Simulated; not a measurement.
Cf2+, configuration [Rn] 5f10 (the NIST ground configuration).

All-electron calculation, non-relativistic Kohn-Sham, PBEsol, spin-unpolarised, spherical densities, point nucleus; relativity is left out, which matters for an element this heavy. Program: a radial shooting solver on a logarithmic mesh with Libxc functionals.

Energy parts (hartree):
total: -29815.8603
kinetic: 29809.7208
electron-nucleus: -70715.2510
Hartree: 11567.0153
exchange-correlation: -477.3454

Orbitals (lengths in bohr, moments of r in powers of bohr; <r^-3> diverges for s and p1/2; r(90%) holds 90 % of the orbital's charge):
orbital	occ.	eigenvalue (hartree)	<r>	r(90%)	<r^2>	<r^-3>
1s	2	-4208.887	0.01543	0.0274	0.0003178	-
2s	2	-739.7132	0.06440	0.0985	0.004857	-
2p	6	-717.3073	0.05426	0.0874	0.003559	34270
3s	2	-190.4896	0.1596	0.232	0.02898	-
3p	6	-179.3614	0.1511	0.224	0.02635	7866
3d	10	-158.5485	0.1305	0.201	0.01981	1442
4s	2	-49.81755	0.3367	0.478	0.1274	-
4p	6	-44.56192	0.3350	0.481	0.1270	2095
4d	10	-34.72451	0.3288	0.483	0.1239	355.9
4f	14	-20.99318	0.3110	0.476	0.1122	95.03
5s	2	-11.14206	0.6830	0.961	0.5208	-
5p	6	-9.02316	0.7082	1.00	0.5623	528.0
5d	10	-5.27322	0.7760	1.13	0.6832	75.94
6s	2	-1.86030	1.558	2.22	2.711	-
6p	6	-1.28716	1.756	2.54	3.469	75.49
5f	10	-0.91352	1.082	1.72	1.420	11.06

The highest occupied level is 5f at -24.858 eV. The density falls to 0.001 e/bohr^3 at r = 3.59 bohr. Summed over all electrons, <r^2> = 55.95 bohr^2, which gives a Langevin (diamagnetic) susceptibility term of -44.3 x 10^-6 cm^3/mol. For comparison, the ionisation energy in NIST's Atomic Spectra Database is 22.4 eV (semi-empirical). In exact Kohn-Sham theory the highest level is minus the ionisation energy, but local and semilocal functionals leave it too shallow, through self-interaction and a potential that decays too fast; potentials with the right tail come closer. The electron density at the nucleus is 6.804e+05 e/bohr^3.

Beside tabulated values, note that spin-unpolarised runs miss the spin-polarisation part of the exchange energy of open shells.

Run time: the calculation behind this took 0.19 s (wall time) on one thread (processor not recorded).
